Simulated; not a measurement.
Final energies of SnBr2 in kcal/mol relative to the state "singlet", each level at its own relaxed geometry (unnamed code in def2-TZVP with def2 ECPs; open shells unrestricted; singlets unrestricted at PBE, unrestricted at r2SCAN, unrestricted at B3LYP (VWN5), unrestricted at PBE0). Multiplicity 5 is not shown (unconverged, doubtful, dissociated or too high). These are local relaxations, not a global search.

The multiplicity alone is fixed; the levels may sit in different spatial states of the open shells.

The structure taken as zero, at PBE0/def2-TZVP with def2 ECPs:

```xyz
3

Sn    -0.0098     0.0205     1.0840
Br     0.9939     1.6404    -0.5646
Br    -0.9840    -1.6609    -0.5195
```
Charge 0, spin multiplicity 1.

| state | ends at PBE0 as | PBE | r2SCAN | B3LYP (VWN5) | PBE0 |
|---|---|---|---|---|---|
| triplet | bonds of the start, bent, 121° (C2v) | 58.1 | 55.9 | 59.4 | 56.8 |
| singlet | bonds of the start, bent, 100° (C2v) | 0.0 | 0.0 | 0.0 | 0.0 |

Spin–orbit coupling is left out, which matters for heavy atoms.
